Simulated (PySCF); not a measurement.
The same groups moved round the core (furan fluoro+boryl). All species are isolated molecules in the gas phase. One relaxed conformer stands for each flexible species; it need not be the lowest. Strings in code marks are SMILES.

The HOMO from two functionals at the same geometries (B3LYP-D3(BJ)/def2-SVP), both in PySCF: PBE-D3(BJ)/def2-TZVP and B3LYP-D3(BJ)/def2-TZVP. B3LYP has the VWN-RPA correlation part, as in Gaussian. 

```
species        B3LYP-D3(BJ)/def2-TZVP (eV)
-------------  ---------------------------
`Bc1cc(F)co1`                        -7.12
`Bc1ccc(F)o1`                        -7.03
`o1ccc(c1F)B`                        -6.91
`Bc1coc(F)c1`                        -6.87
`Fc1c(coc1)B`                        -6.99
`Bc1occc1F`                          -7.19
```

Problem. What does PBE-D3(BJ)/def2-TZVP give for each?

Solution. 
- `Bc1cc(F)co1`: -6.34
- `Bc1ccc(F)o1`: -6.25
- `o1ccc(c1F)B`: -6.08
- `Bc1coc(F)c1`: -6.03
- `Fc1c(coc1)B`: -6.13
- `Bc1occc1F`: -6.41
Over these rows, drawn at random from the members with no instability flagged (it was tested for open shells, ions and some series alone), PBE minus B3LYP-D3(BJ): mean +0.81 eV, from +0.77 eV to +0.86 eV.
